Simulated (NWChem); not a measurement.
C2H8BFO; SMILES of its parts FB(C)C.O

```xyz
13

B      0.2185    -0.0013     0.1032
F     -0.1360     0.0003     1.4458
C      0.7942    -1.3866    -0.4281
H      0.2171    -2.2599    -0.0769
H      1.8175    -1.5167    -0.0371
H      0.8610    -1.4342    -1.5261
C      0.8095     1.3779    -0.4273
H      0.2420     2.2573    -0.0758
H      0.8772     1.4253    -1.5253
H      1.8341     1.4965    -0.0360
O     -1.4476     0.0082    -0.5917
H     -1.8749     0.7803    -0.1941
H     -1.8845    -0.7573    -0.1915
```
Atoms are numbered in this order, from 1.

Results from NWChem. All runs use the structure optimised with PBE0/def2-SVP. Not confirmed as a minimum by frequencies.

What does the run give for PBE/STO-3G? Quantities: highest occupied level (eV); orbital gap (eV); dipole (D).


```json
{
 "highest occupied level (eV)": "-1.91",
 "orbital gap (eV)": "6.94",
 "dipole (D)": "3.89"
}
```
